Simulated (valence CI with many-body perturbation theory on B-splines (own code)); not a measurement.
## Forbidden lines of Db XXIII

Level of theory: relativistic CI+MBPT: five valence electrons over a frozen Dirac-Fock core [Xe] 4f14 5d10, a basis of 7 s, 7 p, 7 d, 7 f, 4 g, 2 h functions for each j, with the one-electron correlation potential Σ1 (screened to all orders), the two-electron term Σ2, the three-electron term Σ3, Breit, model QED; selected single and double excitations, second order for the rest, scaled by the run's own slope (own B-spline code, finite nucleus).

No measured spectrum was set against this ion. As an estimate, terms of the open shell hold to a few per cent of their energy, and close levels can change places; configurations with another count of f electrons can be misplaced by thousands of cm⁻¹. Among the levels kept, up to 1200 cm⁻¹ of a level comes from second order outside the variational space, and about a tenth of that is noise between levels of different J, which matters for small intervals. The start configuration was taken from a lighter ion of the sequence.

Lines 51 to 100 of 120 in falling wavelength, among levels below 33.498 eV, chosen from the decays that carry over 1 % of a level's rate. Wavelengths and rates use the calculated energies, so an error of 2000 cm⁻¹ moves a line at 273.4 nm by 5.5 % and its rate by three times that or more. S is in atomic units (e²a₀⁴ for E2 and M2, e²a₀⁶ for E3), for M1 in squared Bohr magnetons. Weak lines are less certain than strong ones. Lines between different terms over intervals too small for the method are left out, as are lines whose strength nearly cancels. Where a level lies close to another of its J and parity, the split of strength between their lines is uncertain.

Levels are named by their leading jj configuration (3d3/2^4 stands for four electrons in 3d with j = 3/2), which in mixed levels can hold well under half, so a name can repeat and another be missing. Letters in brackets count levels of one name in rising energy.

```tsv
λ vac (nm)	Upper	Lower	Type	A (s⁻¹)	S (a.u.)
273.4	(5f5/2^2 5f7/2 6s^2) J=5/2 [b]	(5f5/2^3 6s^2) J=5/2	M1	3.90e+02	1.77e+00
273.1	(5f7/2^3 6s^2) J=9/2	(5f5/2 5f7/2^2 6s^2) J=7/2 [a]	M1	5.41e+02	4.09e+00
261.2	(5f5/2^2 5f7/2 6s^2) J=11/2 [b]	(5f5/2^2 5f7/2 6s^2) J=11/2 [a]	M1	3.57e+01	2.83e-01
259.2	(5f5/2 5f7/2^2 6s^2) J=7/2 [a]	(5f5/2^2 5f7/2 6s^2) J=5/2 [a]	M1	1.12e+03	5.81e+00
257.6	(5f5/2 5f7/2^2 6s^2) J=5/2 [a]	(5f5/2^2 5f7/2 6s^2) J=7/2 [b]	M1	1.49e+02	5.67e-01
256.5	(5f7/2^3 6s^2) J=9/2	(5f5/2 5f7/2^2 6s^2) J=9/2 [a]	M1	3.18e+02	1.99e+00
254.0	(5f5/2 5f7/2^2 6s^2) J=13/2 [b]	(5f5/2^2 5f7/2 6s^2) J=11/2 [b]	M1	2.38e+02	2.03e+00
251.2	(5f5/2 5f7/2^2 6s^2) J=15/2	(5f5/2^2 5f7/2 6s^2) J=13/2	M1	5.90e+02	5.55e+00
245.9	(5f5/2 5f7/2^2 6s^2) J=7/2 [c]	(5f5/2 5f7/2^2 6s^2) J=7/2 [a]	M1	4.06e+01	1.79e-01
242.2	(5f5/2 5f7/2^2 6s^2) J=9/2 [b]	(5f5/2^2 5f7/2 6s^2) J=7/2 [b]	M1	9.14e+02	4.82e+00
242.2	(5f5/2 5f7/2^2 6s^2) J=7/2 [b]	(5f5/2^2 5f7/2 6s^2) J=7/2 [b]	M1	7.32e+01	3.08e-01
238.3	(5f5/2 5f7/2^2 6s^2) J=3/2 [b]	(5f5/2^2 5f7/2 6s^2) J=5/2 [b]	M1	2.37e+02	4.75e-01
238.0	(5f5/2 5f7/2^2 6s^2) J=3/2 [a]	(5f5/2^2 5f7/2 6s^2) J=5/2 [a]	M1	2.09e+02	4.17e-01
238.0	(5f5/2 5f7/2^2 6s^2) J=3/2 [a]	(5f5/2^2 5f7/2 6s^2) J=3/2 [a]	M1	1.36e+03	2.73e+00
237.7	(5f5/2 5f7/2^2 6s^2) J=11/2 [a]	(5f5/2^2 5f7/2 6s^2) J=13/2	M1	1.04e+02	6.21e-01
237.2	(5f5/2 5f7/2^2 6s^2) J=3/2 [b]	(5f5/2^2 5f7/2 6s^2) J=1/2	M1	8.96e+02	1.77e+00
237.2	(5f5/2 5f7/2^2 6s^2) J=3/2 [b]	(5f5/2^2 5f7/2 6s^2) J=3/2 [b]	M1	5.30e+02	1.05e+00
234.1	(5f5/2 5f7/2^2 6s^2) J=9/2 [a]	(5f5/2^2 5f7/2 6s^2) J=9/2 [a]	M1	1.08e+03	5.14e+00
233.2	(5f5/2^2 5f7/2 6s^2) J=9/2 [b]	(5f5/2^2 5f7/2 6s^2) J=11/2 [a]	M1	1.45e+01	6.79e-02
221.8	(5f5/2 5f7/2^2 6s^2) J=7/2 [a]	(5f5/2^2 5f7/2 6s^2) J=9/2 [a]	M1	1.93e+01	6.25e-02
218.9	(5f5/2 5f7/2^2 6s^2) J=13/2 [a]	(5f5/2^2 5f7/2 6s^2) J=11/2 [a]	M1	1.86e+03	1.02e+01
215.4	(5f5/2^2 5f7/2 6s^2) J=9/2 [a]	(5f5/2^3 6s^2) J=9/2	M1	8.50e+02	3.15e+00
213.9	(5f5/2 5f7/2^2 6s^2) J=5/2 [a]	(5f5/2^2 5f7/2 6s^2) J=7/2 [a]	M1	3.58e+02	7.79e-01
212.0	(5f5/2 5f7/2^2 6s^2) J=5/2 [b]	(5f5/2^2 5f7/2 6s^2) J=5/2 [b]	M1	1.03e+03	2.19e+00
211.3	(5f5/2 5f7/2^2 6s^2) J=11/2 [a]	(5f5/2^2 5f7/2 6s^2) J=9/2 [a]	M1	6.65e+02	2.79e+00
211.2	(5f5/2 5f7/2^2 6s^2) J=5/2 [b]	(5f5/2^2 5f7/2 6s^2) J=3/2 [b]	M1	5.09e+02	1.07e+00
209.4	(5f5/2 5f7/2^2 6s^2) J=13/2 [b]	(5f5/2^2 5f7/2 6s^2) J=15/2	M1	1.08e+02	5.16e-01
204.9	(5f7/2^3 6s^2) J=15/2	(5f5/2 5f7/2^2 6s^2) J=13/2 [a]	M1	1.60e+03	8.18e+00
204.2	(5f5/2 5f7/2^2 6s^2) J=5/2 [a]	(5f5/2^2 5f7/2 6s^2) J=5/2 [a]	M1	1.42e+02	2.69e-01
204.2	(5f5/2 5f7/2^2 6s^2) J=5/2 [a]	(5f5/2^2 5f7/2 6s^2) J=3/2 [a]	M1	3.61e+02	6.83e-01
203.2	(5f5/2 5f7/2^2 6s^2) J=9/2 [b]	(5f5/2^2 5f7/2 6s^2) J=7/2 [a]	M1	6.09e+01	1.89e-01
203.1	(5f5/2 5f7/2^2 6s^2) J=7/2 [b]	(5f5/2^2 5f7/2 6s^2) J=7/2 [a]	M1	1.49e+01	3.69e-02
199.4	(5f5/2^2 5f7/2 6s^2) J=3/2 [b]	(5f5/2^3 6s^2) J=3/2	M1	2.89e+01	3.40e-02
199.4	(5f5/2^2 5f7/2 6s^2) J=1/2	(5f5/2^3 6s^2) J=3/2	M1	6.66e+02	3.91e-01
198.7	(5f5/2^2 5f7/2 6s^2) J=5/2 [b]	(5f5/2^3 6s^2) J=3/2	M1	3.68e+02	6.43e-01
195.7	(5f5/2 5f7/2^2 6s^2) J=17/2	(5f5/2^2 5f7/2 6s^2) J=15/2	M1	5.11e+02	2.55e+00
193.1	(5f7/2^3 6s^2) J=9/2	(5f5/2^2 5f7/2 6s^2) J=9/2 [b]	M1	2.73e+02	7.29e-01
185.3	(5f5/2 5f7/2^2 6s^2) J=1/2	(5f5/2^2 5f7/2 6s^2) J=3/2 [a]	M1	1.32e+02	6.22e-02
181.3	(5f5/2^2 5f7/2 6s^2) J=7/2 [a]	(5f5/2^3 6s^2) J=9/2	M1	1.84e+02	3.25e-01
180.5	(5f5/2 5f7/2^2 6s^2) J=5/2 [b]	(5f5/2^2 5f7/2 6s^2) J=7/2 [b]	M1	4.96e+02	6.49e-01
179.8	(5f5/2 5f7/2^2 6s^2) J=11/2 [b]	(5f5/2^2 5f7/2 6s^2) J=13/2	M1	9.77e+01	2.53e-01
179.5	(5f5/2 5f7/2^2 6s^2) J=9/2 [a]	(5f5/2^2 5f7/2 6s^2) J=11/2 [a]	M1	2.46e+02	5.28e-01
177.3	(5f7/2^3 6s^2) J=9/2	(5f5/2^2 5f7/2 6s^2) J=11/2 [b]	M1	2.71e+02	5.61e-01
168.3	(5f5/2 5f7/2^2 6s^2) J=13/2 [b]	(5f5/2^2 5f7/2 6s^2) J=13/2	M1	2.37e+02	5.87e-01
165.8	(5f5/2 5f7/2^2 6s^2) J=11/2 [a]	(5f5/2^2 5f7/2 6s^2) J=11/2 [a]	M1	2.45e+02	4.97e-01
165.7	(5f5/2 5f7/2^2 6s^2) J=3/2 [b]	(5f5/2^2 5f7/2 6s^2) J=5/2 [a]	M1	3.71e+02	2.50e-01
164.4	(5f5/2 5f7/2^2 6s^2) J=11/2 [b]	(5f5/2^2 5f7/2 6s^2) J=9/2 [a]	M1	4.60e+01	9.08e-02
164.3	(5f5/2 5f7/2^2 6s^2) J=7/2 [c]	(5f5/2^2 5f7/2 6s^2) J=5/2 [b]	M1	5.55e+02	7.31e-01
163.5	(5f5/2 5f7/2^2 6s^2) J=7/2 [d]	(5f5/2^2 5f7/2 6s^2) J=9/2 [b]	M1	7.01e+02	9.09e-01
158.5	(5f5/2^2 5f7/2 6s^2) J=7/2 [b]	(5f5/2^3 6s^2) J=9/2	M1	2.59e+01	3.06e-02
```

The calculation behind this took 32 min of wall time on one thread of Intel Xeon at 2.3 GHz. The host was shared with other jobs.
